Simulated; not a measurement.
C₃H₉AlO₂ (`C[CH2][Al]([OH])[O]C`), relaxed with RKS PBE0-D4/def2-TZVP from a PBE-D4/def2-SVP geometry. The force threshold is 0.005 eV/Å; the program also tests the step.

Charge 0, multiplicity 1.

Start:

```xyz
15

C    -1.902   -0.010   -0.540
C    -0.726   -0.529   -1.382
Al    1.058   -0.452   -0.571
O     2.371   -1.137   -1.445
O     1.432    0.245    0.951
C     0.807    0.898    2.018
H    -2.872   -0.095   -1.076
H    -1.780    1.060   -0.269
H    -2.012   -0.570    0.412
H    -0.893   -1.587   -1.684
H    -0.660    0.024   -2.347
H     3.273   -1.121   -1.088
H     0.955    0.336    2.969
H     1.240    1.913    2.173
H    -0.293    1.026    1.879
```

```csv
step,energy (eV),largest force (eV/Å),largest move (Å)
1,-13943.6217,0.561,0.000
2,-13943.6819,0.299,0.029
3,-13943.6913,0.045,0.019
4,-13943.6914,0.021,0.006
5,-13943.6916,0.020,0.009
6,-13943.6918,0.030,0.015
7,-13943.6919,0.019,0.013
8,-13943.6919,0.009,0.012
9,-13943.6919,0.005,0.003
10,-13943.6920,0.007,0.006
11,-13943.6920,0.006,0.012
12,-13943.6920,0.002,0.011
```

End:

```xyz
15

C    -1.880    0.026   -0.545
C    -0.719   -0.549   -1.355
Al    1.058   -0.442   -0.561
O     2.359   -1.081   -1.442
O     1.414    0.237    0.940
C     0.787    0.865    2.013
H    -2.834   -0.076   -1.070
H    -1.742    1.091   -0.337
H    -1.990   -0.474    0.421
H    -0.904   -1.605   -1.586
H    -0.662   -0.062   -2.336
H     3.255   -1.061   -1.109
H     0.962    0.303    2.937
H     1.194    1.873    2.155
H    -0.297    0.957    1.876
```

Hardware: 2 threads of an AMD EPYC 7R13 on a shared host and a share of an NVIDIA H100 80 GB. Wall time 36 s, peak host memory 0.89 GiB.
